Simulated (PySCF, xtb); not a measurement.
Al2(mu-F)2(Br)4 (Al₂Br₄F₂), SMILES [F][Al]([Br])[Br].[F][Al]([Br])[Br] (of the two monomers; the molecule is their bridged dimer), neutral, multiplicity 1.

xtb 6.7.1 with GFN2-xTB at its own geometry gives an orbital gap of 6.11 eV and a dipole moment of 0.00 D.

Geometry: B3LYP-D3(BJ)/def2-SVP. The isomer is the one that the SMILES or the coordinates give; other isomers of the formula were not compared.

Task: What does ωB97X/def2-SVP in PySCF give? (An estimate is asked for; the answer gives what the named calculation found.)

Result: gap 12.10 eV (levels -11.10 and 0.99 eV), dipole 0.00 D.
